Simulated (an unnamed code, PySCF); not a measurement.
Gas-phase reaction R1 → P1, each structure at its B3LYP-D3(BJ)/def2-TZVP stationary point, reached from a drawn start; harmonic modes at that level show minima.
R1, CH2F2 (SMILES FCF) (charge 0, multiplicity 1):
```xyz
5

F     -1.08344    -0.74665    -0.06749
C     -0.00234     0.07791     0.00857
F      1.12664    -0.67727    -0.08921
H     -0.00835     0.57359     0.98079
H     -0.03241     0.77242    -0.83267
```
P1, CH2F2 (SMILES F.[CH]F) (charge 0, multiplicity 1):
```xyz
5

C      0.0751     0.0001     0.6204
H      0.9116     0.0000     1.3561
F     -0.9960     0.0000     1.3466
H      0.0159     0.0001    -1.1833
F     -0.0065    -0.0001    -2.1399
```

| level | reaction energy (kJ/mol) | minus MP2/CBS(aug-cc-pVTZ, aug-cc-pVQZ) + ΔCCSD(T)/aug-cc-pVTZ |
|---|---|---|
| HF/aug-cc-pVDZ | 292.9 | -14.5 |
| HF/aug-cc-pVTZ | 298.5 | -8.9 |
| PBE/def2-TZVPPD | 313.6 | 6.2 |
| PBE-D3(BJ)/def2-TZVPPD | 313.8 | 6.4 |
| PBE-D4/def2-TZVPPD | 314.1 | 6.7 |
| BLYP/def2-TZVPPD | 292.8 | -14.6 |
| BLYP-D4/def2-TZVPPD | 294.5 | -12.9 |
| revPBE-D4/def2-TZVPPD | 305.6 | -1.8 |
| r2SCAN-D3(BJ)/def2-TZVPPD | 328.3 | 20.8 |
| r2SCAN-D4/def2-TZVPPD | 328.3 | 20.9 |
| B3LYP/def2-TZVPPD | 306.0 | -1.4 |
| B3LYP-D4/def2-TZVPPD | 306.9 | -0.5 |
| BHLYP/def2-TZVPPD | 315.6 | 8.2 |
| CAM-B3LYP-D4/def2-TZVPPD | 315.5 | 8.1 |
| B2PLYP-D3(BJ)/def2-TZVPPD | 309.8 | 2.4 |
| B2PLYP-D4/def2-TZVPPD | 310.1 | 2.6 |
| MP2/aug-cc-pVQZ | 321.5 | 14.1 |
| SCS-MP2/aug-cc-pVDZ | 306.0 | -1.4 |
| SCS-MP2/aug-cc-pVQZ | 314.5 | 7.1 |
| MP2/CBS(aug-cc-pVTZ, aug-cc-pVQZ) + ΔCCSD(T)/aug-cc-pVTZ | 307.4 | 0.0 |

 The comparison column counts from a level with limits of its own.

P less R. No zero-point or thermal terms. One arrangement of each flexible species, with no search for the lowest. No counterpoise correction.

Correlated levels freeze the cores. CBS: X⁻³ extrapolation of the correlation energy, Hartree–Fock from the larger set.

Run with the unnamed code (Gaussian orbitals); PySCF for the D3/D4 terms. All values are computed, each at the level named.

The unnamed code is a quantum-chemistry and plane-wave program.
